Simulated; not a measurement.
Species: Ho I. Configuration: [Xe] 4f11 6s2. Calculated with a radial shooting solver on a logarithmic mesh with Libxc functionals: scalar-relativistic Kohn-Sham, SCAN, spin-unpolarised, spherical densities, finite nucleus; meta-GGA in the generalised Kohn-Sham scheme; Fermi nuclear charge, rms radius 5.2022 fm.

Unscreened Slater integrals over Kohn-Sham orbitals (eV).

integral,value
"F0(4f,4f)",30.430
"F2(4f,4f)",13.995
"F4(4f,4f)",8.6970
"F6(4f,4f)",6.2342
"F0(4f,6s)",7.9650
"G3(4f,6s)",0.26679
"F0(4f,5p)",19.265
"F2(4f,5p)",6.5839
"G2(4f,5p)",3.6408
"G4(4f,5p)",2.7390
"F0(4f,5s)",22.023
"G3(4f,5s)",4.2688
"F0(6s,6s)",6.0715
"F0(6s,5p)",7.6717
"G1(6s,5p)",0.53178
"F0(6s,5s)",7.7822
"G0(6s,5s)",0.26701
"F0(5p,5p)",16.120
"F2(5p,5p)",8.6065
"F0(5p,5s)",17.436
"G1(5p,5s)",11.510
"F0(5s,5s)",19.213

Derived for the open shells (J is the average intra-shell exchange parameter used in DFT+U). 4f: F4/F2 = 0.621, F6/F2 = 0.445, J = (286 F2 + 195 F4 + 250 F6)/6435 = 1.128 eV.

Time and hardware: the calculation behind this took 0.36 s (wall time) on one thread (processor not recorded).
